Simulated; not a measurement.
`C#CBP` and `C#CB[SiH2][SeH]` differ in one atom or group.

PBE0-D4/def2-TZVP geometries, multiplicity 1. Each molecule was computed in one conformer, which needn't be the lowest.

Scalar relativity is left out up to krypton.

```
                                                                                  property  `C#CBP`
                                                   HOMO–LUMO gap (ωB97M-V/def2-TZVPP) / eV     9.15
                                            size of the dipole moment (PBE/def2-TZVPP) / D     0.92
ideal-gas entropy at 298 K and 1 bar (rigid rotor, harmonic PBE0-D4/def2-TZVP) / J/(mol·K)      306
                                                        HOMO energy (PBE0/def2-TZVPP) / eV    -7.36
                                                         LUMO energy (PBE/def2-TZVPP) / eV    -3.13
                                        size of the dipole moment (ωB97M-V/def2-TZVPP) / D     0.95
```

(1) What does the change do to each property? (Estimate.)

Results:

(1) The calculation gave: 
```
                                                                                  property  `C#CB[SiH2][SeH]`  shift
                                                   HOMO–LUMO gap (ωB97M-V/def2-TZVPP) / eV               9.59   0.44
                                            size of the dipole moment (PBE/def2-TZVPP) / D               1.82   0.90
ideal-gas entropy at 298 K and 1 bar (rigid rotor, harmonic PBE0-D4/def2-TZVP) / J/(mol·K)                358     52
                                                        HOMO energy (PBE0/def2-TZVPP) / eV              -6.90   0.46
                                                         LUMO energy (PBE/def2-TZVPP) / eV              -1.90   1.23
                                        size of the dipole moment (ωB97M-V/def2-TZVPP) / D               1.80   0.85
```

With PBE0 the HOMO rises by 0.46 eV and the LUMO rises by 1.19 eV, so the gap widens by about 0.73 eV. PBE moves the HOMO by 0.44 eV and ωB97M-V by 0.52 eV. The zero-point energy changes by 22.1 kJ/mol with +6 modes. Dipoles are sizes alone; their direction can turn.

Spin–orbit coupling is left out; it splits and shifts lone-pair levels of the heavy atoms by tenths of an eV.

Positive LUMOs are unbound, so they and the gaps depend on the basis.

Wall-clock times of runs on species here (8 to 10 atoms): PBE0-D4/def2-TZVPP single point (2 runs), 2.5 to 4.1 s each; B97M-V/def2-TZVPP single point (2 runs), 9.5 to 11 s each; wB97M-V/def2-TZVPP single point (2 runs), 11 to 16 s each; PBE0-D4/def2-TZVP relaxation (2 runs), 21 to 45 s each; PBE0-D4/def2-TZVP vibrational analysis (2 runs), 94 s to 3.3 min each. They ran on 2 to 4 threads of Arm Neoverse V1. The hosts were shared with other jobs. The program was a development build.
